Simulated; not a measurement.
Q: Coulomb parameter of the 4d shell of the niobium ion Nb2+ in the model configuration [Kr] 4d1 5p2, as a second difference U = [E(n + 0.25) + E(n - 0.25) - 2 E(n)] / (0.25)^2 with all orbitals relaxed. "Bare": the charge of the atom changes with n. "Screened": the 5p shell takes up the change at fixed total charge, which measures U(4d,4d) + U(5p,5p) - 2 U(4d,5p). Calculated with a radial shooting solver on a logarithmic mesh with Libxc functionals: Dirac Kohn-Sham, PBE, spin-unpolarised, spherical densities, finite nucleus; open shells are shared between the two j in proportion to 2j + 1; Fermi nuclear charge, rms radius 4.324 fm. Estimate both.

A: U(bare) = 11.503 eV, U(screened by 5p) = 2.214 eV.

Run times: 5 timed runs behind this took 0.11 to 0.12 s of wall time each (median 0.11 s), on one thread (processor not recorded).
